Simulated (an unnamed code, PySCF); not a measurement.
Energy difference R1 + R2 → P1, each structure at its B3LYP-D3(BJ)/def2-TZVP stationary point, reached from a drawn start (curvature not checked).
R1, SiF4 (SMILES F[Si](F)(F)F) (charge 0, multiplicity 1):
```xyz
5

F      1.537    -0.162     0.264
Si     0.000     0.000     0.000
F     -0.310     1.488    -0.383
F     -0.796    -0.383     1.295
F     -0.430    -0.943    -1.176
```
R2, H2O (SMILES O) (charge 0, multiplicity 1):
```xyz
3

O      0.00000     0.00000     0.38961
H      0.00000     0.76499    -0.19486
H      0.00000    -0.76499    -0.19486
```
P1, F4H2OSi (SMILES F[Si](F)(F)F.O) (charge 0, multiplicity 1, Z-matrix in Å and degrees):
```
Si
F 1 1.5652
F 1 1.5718 2 112.40
F 1 1.5718 2 112.39 3 127.41
F 1 1.5763 2 106.94 4 116.29
O 3 2.7979 1 74.81 2 64.96
H 6 0.9633 3 76.86 1 177.10
H 6 0.9633 7 105.86 3 119.33
```

P less R. No zero-point or thermal terms. One arrangement of each flexible species, with no search for the lowest. No counterpoise correction.

Run with the unnamed code with Gaussian orbitals; PySCF for the D3/D4 terms. No computed number here is a measurement.

**Question.** One of these levels gives -4.74 kcal/mol for the reaction energy. Which?
A. r2SCAN-D3(BJ)/def2-TZVPPD
B. HF/aug-cc-pV(D+d)Z
C. BLYP-D3(BJ)/def2-TZVPPD

**Answer.** A, r2SCAN-D3(BJ)/def2-TZVPPD. The others give -2.59 (HF/aug-cc-pV(D+d)Z), -3.21 (BLYP-D3(BJ)/def2-TZVPPD)
